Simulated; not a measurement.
Computed with an electronic-structure code on PBE0-D4/def2-TZVP structures; ΔE is electronic, products minus reactants. CBS: MP2 limit from def2 TZ/QZ plus the TZ coupled-cluster correction, frozen cores. DFT in def2-TZVPP. def2 core potentials past Kr. For I, In outer-core shells are correlated without core-valence functions, which leaves a few kJ/mol of doubt a bond. Each species was taken in one conformer, which may not be the lowest.

Consider the substitution at a C–In bond: `[CH3][In]([Cl])[I]` + `F[SiH2]N[SiH2]Cl` → `CN([SiH2]F)[SiH2]Cl` + `[Cl][InH][I]`.

| level | ΔE (kJ/mol) |
| --- | --- |
| PBE-D4 | 72.0 |
| B2PLYP | 79.4 |
| PBE0 | 75.2 |
| CCSD(T)/def2-TZVPP | 76.7 |

Task: What does CCSD(T)/CBS give? (Estimate.)

Result: Computed: +79.1 kJ/mol. The listed levels differ from it by -7.1, 0.3, -3.9, -2.4 kJ/mol.

Largest T1 diagnostic among the species: 0.012.

The D4 term adds −6.6 kJ/mol with B3LYP and −3.5 kJ/mol with PBE0; it sums over pairs of atoms, weighted by their polarisabilities, and B3LYP, whose exchange is more repulsive, gets the larger term. In def2-TZVPP, CCSD(T) changes the Hartree–Fock value by +4.7 kJ/mol (the triples alone add +0.4 kJ/mol) and MP2 changes it by +12.2 kJ/mol.

B3LYP here is the variant with VWN-RPA as its local correlation; programs differ in this.

CCSD(T)/CBS has its own doubt, a few kJ/mol and more with outer-core shells, so smaller differences from it don't rank the levels.

Wall times of runs on species here (4 to 13 atoms): PBE-D4/def2-TZVPP single point (4 runs), 1.4 to 6 s each on 2 to 4 threads, plus one NVIDIA H100 GPU for one of the runs; PBE0-D4/def2-TZVP vibrational analysis (3 runs), 28 s to 1.9 min each on 2 to 4 threads. They ran on AMD EPYC 7R13 or Arm Neoverse V1 (where recorded). Some hosts and some GPUs were shared, and the program was a development build.
